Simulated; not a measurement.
Mean bond length (Å) of eight silicon and germanium compounds: PBE-D3(BJ) beside PBE0-D3(BJ), computed with an electronic-structure code for isolated molecules in the bases named; differences from unrounded values. The eight are the first of their class met in an unordered collection, after screening for sound electronic states; none was chosen by its value. Each level has its own optimised geometry.

```json
[
 {"molecule": "H₇NO₂Si₂, SMILES O[Si@@H](N)O[SiH3]", "basis": "def2-SVP", "PBE0-D3(BJ)": "1.422", "PBE-D3(BJ)": "1.435", "difference": "0.013"},
 {"molecule": "CH7ClN2Si, SMILES NC[Si@@H](N)Cl", "basis": "def2-SVP", "PBE0-D3(BJ)": "1.357", "PBE-D3(BJ)": "1.368", "difference": "0.012"},
 {"molecule": "C₃H₁₄Si₃, SMILES [SiH3]C[C@H]([SiH2][SiH3])C", "basis": "def2-SVP", "PBE0-D3(BJ)": "1.464", "PBE-D3(BJ)": "1.473", "difference": "0.009"},
 {"molecule": "C2H7NOSi, SMILES OC/C=N/[SiH3]", "basis": "def2-SVP", "PBE0-D3(BJ)": "1.336", "PBE-D3(BJ)": "1.347", "difference": "0.011"},
 {"molecule": "ClH₅SSi₂, SMILES [SiH3]S[SiH2]Cl", "basis": "def2-SVP", "PBE0-D3(BJ)": "1.726", "PBE-D3(BJ)": "1.739", "difference": "0.013"},
 {"molecule": "C2H4FNOSi, SMILES N#CO[Si@H](F)C", "basis": "def2-SVP", "PBE0-D3(BJ)": "1.376", "PBE-D3(BJ)": "1.388", "difference": "0.012"},
 {"molecule": "C2H4ClFOSi, SMILES [Si@@H](Cl)(F)CC=O", "basis": "def2-SVP", "PBE0-D3(BJ)": "1.450", "PBE-D3(BJ)": "1.462", "difference": "0.012"},
 {"molecule": "Ge(H)(Cl)2(Me) (CH4Cl2Ge), SMILES [Cl][GeH]([Cl])[CH3]", "basis": "def2-SVP", "PBE0-D3(BJ)": "1.582", "PBE-D3(BJ)": "1.596", "difference": "0.013"}
]
```

PBE-D3(BJ) lies below PBE0-D3(BJ) in 0 and above it in 8 of the eight; the mean signed difference is 0.012 and the largest 0.013 Å.
